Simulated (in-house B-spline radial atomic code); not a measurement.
Orbital energies and mean radii along the 32-electron series, configuration 1s2 2s2 2p6 3s2 3p6 3d10 4s2 4p1/2(2). The effective charge is n√(-2ε), a non-relativistic measure. Computed with an all-electron radial atomic-structure program (B-spline basis): Dirac-Hartree-Fock, jj configuration that fills j = l - 1/2 first, finite nuclei.

```json
{"ion": "U60+", "Z": "92", "energy of 2p3/2 (Eh)": "-766.26", "mean radius of 2p3/2 (bohr)": "0.055875", "energy of 3p1/2 (Eh)": "-317.96", "mean radius of 3p1/2 (bohr)": "0.13555", "energy of 3d3/2 (Eh)": "-263.89", "mean radius of 3d3/2 (bohr)": "0.1314", "energy of 3p3/2 (Eh)": "-283.41", "mean radius of 3p3/2 (bohr)": "0.1526", "effective charge of 2p3/2": "78.295"}
{"ion": "Np61+", "Z": "93", "energy of 2p3/2 (Eh)": "-786.31", "mean radius of 2p3/2 (bohr)": "0.055188", "energy of 3p1/2 (Eh)": "-328.28", "mean radius of 3p1/2 (bohr)": "0.13329", "energy of 3d3/2 (Eh)": "-271.91", "mean radius of 3d3/2 (bohr)": "0.12955", "energy of 3p3/2 (Eh)": "-291.72", "mean radius of 3p3/2 (bohr)": "0.15054", "effective charge of 2p3/2": "79.313"}
{"ion": "Pu62+", "Z": "94", "energy of 2p3/2 (Eh)": "-806.63", "mean radius of 2p3/2 (bohr)": "0.054516", "energy of 3p1/2 (Eh)": "-338.82", "mean radius of 3p1/2 (bohr)": "0.13107", "energy of 3d3/2 (Eh)": "-280.05", "mean radius of 3d3/2 (bohr)": "0.12775", "energy of 3p3/2 (Eh)": "-300.17", "mean radius of 3p3/2 (bohr)": "0.14854", "effective charge of 2p3/2": "80.331"}
{"ion": "Am63+", "Z": "95", "energy of 2p3/2 (Eh)": "-827.23", "mean radius of 2p3/2 (bohr)": "0.053858", "energy of 3p1/2 (Eh)": "-349.6", "mean radius of 3p1/2 (bohr)": "0.1289", "energy of 3d3/2 (Eh)": "-288.31", "mean radius of 3d3/2 (bohr)": "0.12599", "energy of 3p3/2 (Eh)": "-308.74", "mean radius of 3p3/2 (bohr)": "0.14658", "effective charge of 2p3/2": "81.35"}
{"ion": "Cm64+", "Z": "96", "energy of 2p3/2 (Eh)": "-848.09", "mean radius of 2p3/2 (bohr)": "0.053214", "energy of 3p1/2 (Eh)": "-360.62", "mean radius of 3p1/2 (bohr)": "0.12677", "energy of 3d3/2 (Eh)": "-296.71", "mean radius of 3d3/2 (bohr)": "0.12427", "energy of 3p3/2 (Eh)": "-317.43", "mean radius of 3p3/2 (bohr)": "0.14467", "effective charge of 2p3/2": "82.37"}
{"ion": "Bk65+", "Z": "97", "energy of 2p3/2 (Eh)": "-869.23", "mean radius of 2p3/2 (bohr)": "0.052584", "energy of 3p1/2 (Eh)": "-371.89", "mean radius of 3p1/2 (bohr)": "0.12467", "energy of 3d3/2 (Eh)": "-305.23", "mean radius of 3d3/2 (bohr)": "0.12259", "energy of 3p3/2 (Eh)": "-326.26", "mean radius of 3p3/2 (bohr)": "0.14281", "effective charge of 2p3/2": "83.39"}
{"ion": "Cf66+", "Z": "98", "energy of 2p3/2 (Eh)": "-890.65", "mean radius of 2p3/2 (bohr)": "0.051967", "energy of 3p1/2 (Eh)": "-383.41", "mean radius of 3p1/2 (bohr)": "0.12262", "energy of 3d3/2 (Eh)": "-313.87", "mean radius of 3d3/2 (bohr)": "0.12095", "energy of 3p3/2 (Eh)": "-335.21", "mean radius of 3p3/2 (bohr)": "0.14098", "effective charge of 2p3/2": "84.411"}
{"ion": "Es67+", "Z": "99", "energy of 2p3/2 (Eh)": "-912.34", "mean radius of 2p3/2 (bohr)": "0.051362", "energy of 3p1/2 (Eh)": "-395.19", "mean radius of 3p1/2 (bohr)": "0.1206", "energy of 3d3/2 (Eh)": "-322.65", "mean radius of 3d3/2 (bohr)": "0.11935", "energy of 3p3/2 (Eh)": "-344.3", "mean radius of 3p3/2 (bohr)": "0.1392", "effective charge of 2p3/2": "85.433"}
{"ion": "Fm68+", "Z": "100", "energy of 2p3/2 (Eh)": "-934.31", "mean radius of 2p3/2 (bohr)": "0.050769", "energy of 3p1/2 (Eh)": "-407.23", "mean radius of 3p1/2 (bohr)": "0.11861", "energy of 3d3/2 (Eh)": "-331.55", "mean radius of 3d3/2 (bohr)": "0.11779", "energy of 3p3/2 (Eh)": "-353.51", "mean radius of 3p3/2 (bohr)": "0.13745", "effective charge of 2p3/2": "86.455"}
{"ion": "Md69+", "Z": "101", "energy of 2p3/2 (Eh)": "-956.56", "mean radius of 2p3/2 (bohr)": "0.050189", "energy of 3p1/2 (Eh)": "-419.56", "mean radius of 3p1/2 (bohr)": "0.11666", "energy of 3d3/2 (Eh)": "-340.58", "mean radius of 3d3/2 (bohr)": "0.11626", "energy of 3p3/2 (Eh)": "-362.85", "mean radius of 3p3/2 (bohr)": "0.13575", "effective charge of 2p3/2": "87.478"}
{"ion": "No70+", "Z": "102", "energy of 2p3/2 (Eh)": "-979.08", "mean radius of 2p3/2 (bohr)": "0.049619", "energy of 3p1/2 (Eh)": "-432.16", "mean radius of 3p1/2 (bohr)": "0.11474", "energy of 3d3/2 (Eh)": "-349.74", "mean radius of 3d3/2 (bohr)": "0.11477", "energy of 3p3/2 (Eh)": "-372.33", "mean radius of 3p3/2 (bohr)": "0.13408", "effective charge of 2p3/2": "88.502"}
{"ion": "Lr71+", "Z": "103", "energy of 2p3/2 (Eh)": "-1001.88", "mean radius of 2p3/2 (bohr)": "0.049061", "energy of 3p1/2 (Eh)": "-445.05", "mean radius of 3p1/2 (bohr)": "0.11286", "energy of 3d3/2 (Eh)": "-359.03", "mean radius of 3d3/2 (bohr)": "0.11331", "energy of 3p3/2 (Eh)": "-381.93", "mean radius of 3p3/2 (bohr)": "0.13244", "effective charge of 2p3/2": "89.527"}
```

Task: How does the screening of 2p3/2 change?

Result: Z less the effective charge goes from 13.71 at Z = 92 to 13.47 at Z = 103; as the effective charge is taken from the energy by the non-relativistic formula, relativistic binding enters this too.

Time and hardware: 12 timed runs behind this took 0.28 to 0.47 s of wall time each (median 0.43 s), on one thread (processor not recorded).
